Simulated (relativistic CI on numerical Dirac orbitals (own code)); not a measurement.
## What each ingredient does to the levels of Sg XXXIII

Base calculation: Dirac-Coulomb-Breit CI, orbitals from a KLI potential per configuration, QED by a radiative potential, unscaled Slater integrals.

CI space (outside the closed core [Kr] 4d10 4f14): 5s2.5p6.5d6, 5s2.5p6.5d5.5f, 5s2.5p5.5d7, 5s2.5p4.5d8, 5s2.5p6.5d5.6s, 5s2.5p6.5d5.5g, 5s.5p6.5d7, 5s2.5p6.5d4.5f.6s, 5s2.5p6.5d5.6p, 5s2.5p6.5d4.6s2, 5p6.5d8, 5s2.5p6.5d5.6d, 5s2.5p6.5d5.7s, 5s.5p6.5d6.6s, 5s.5p6.5d5.6s2, 5p6.5d7.6s. Levels of other configurations are missing.

Variants: (1) only the first 3 configurations. Shifts of the energy above 5s2.5p6.5d6 3F_4, in cm⁻¹, for the lowest level and the first level of each name with at least 55 % of one term (blank where a level changes its place among those of its configuration and J or its character, or is not in the variant):

```
            Level     Base    Δ(1)
 5s2.5p6.5d6 3F_4        0       0
 5s2.5p6.5d6 3P_0    59527   +5711
 5s2.5p6.5d6 5D_3   198525   -1321
 5s2.5p6.5d6 3G_5   225029   -1871
 5s2.5p6.5d6 3H_6   228155   -3218
 5s2.5p6.5d6 3P_1   271870   +4478
 5s2.5p6.5d6 3F_3   278505   +3941
 5s2.5p6.5d6 5D_2   411383   -1324
 5s2.5p6.5d6 5D_0   417058    -440
 5s2.5p6.5d6 3H_5   441962   -2607
 5s2.5p6.5d6 1I_6   453441   -3564
 5s2.5p6.5d6 1D_2   544121   +7342
 5s2.5p6.5d6 1S_0   584846  +10665
5s2.5p5.5d7 5G°_6  1366768   -7763
```

At this charge energies of transitions that change n are usually good to better than 1 %, and those within a shell (Δn = 0) to a few per cent. Terms inside the open d or f shell come out 10 to 20 % too wide with unscaled integrals.

Ionisation energy from the two ground configurations alone: base 1035.94 eV. The NIST ASD value (theoretical) is 1036 eV.

LS names give the leading component of a level, which can be under half, so a name can repeat, a term be missing and a line seem to break the LS rules.

Timing: of two timed runs behind this, the shorter took 0.84 s of wall time and the longer 2.5 s, on one thread (processor not recorded).
